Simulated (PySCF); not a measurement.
A species of formula C3H11NSi2 has this rotational fingerprint, computed with PBE0/def2-SVPD in PySCF (dipole) on a GFN2-xTB geometry, gas phase:

```
Rotational constants : A = 3444, B = 1734, C = 1241 MHz
Dipole components    : |μa| = 0.17 D, |μb| = 0.37 D, |μc| = 0.77 D
Inertial defect      : -30.83 u·Å²
κ                    : -0.55
```

**Question.** Which candidate fits, each taken in the one conformer that was computed?
A. `[CH2:1]=[CH:2][CH2:3][Si@H:4]([NH2:5])[SiH3:6]` with C1–C2–C3–Si4 -108°, C2–C3–Si4–N5 53°, C3–Si4–N5–H 36° and 179°
B. `[CH3:1][NH:2][CH:3]1[SiH2:4][CH2:5][SiH2:6]1` with C1–N2–C3–Si4 180°, N2–C3–Si4–C5 127°, C3–Si4–C5–Si6 -8°, Si4–C5–Si6–C3 8°, N2–C3–Si6–C5 -128°
C. `[CH3:1][NH:2][SiH:3]1[CH2:4][SiH2:5][CH2:6]1` with C1–N2–Si3–C4 -173°

**Answer.** B. It is CNC1[SiH2]C[SiH2]1, an asymmetric top, point group C1. The candidates at the same level (rigid rotor, commonest isotopes):

```
             SMILES  A (MHz)  B (MHz)  C (MHz)  μa (D)  μb (D)  μc (D)  Δ (u·Å²)  point group                        rotor
 CNC1[SiH2]C[SiH2]1     3444     1734     1241    0.17    0.37    0.77    -30.83           C1               asymmetric top
C=CC[Si@H](N)[SiH3]     3225     1292     1148    0.37    1.08    0.11   -107.49           C1               asymmetric top
  CN[SiH]1C[SiH2]C1     5052     1321     1203    1.26    0.44    0.13    -62.56           C1  near-prolate asymmetric top
```

`C=CC[Si@H](N)[SiH3]` has B 25 % too low; `CN[SiH]1C[SiH2]C1` has A 47 % too high. No structure here is proved a minimum.

Cost: 3 timed runs behind this (TDDFT PBE0/def2-SVPD; inputs of 17 atoms) needed 32 to 83 s of wall time each, on one thread of Intel Xeon Platinum 8488C (where recorded). Some hosts were shared with other jobs, which can slow a run.
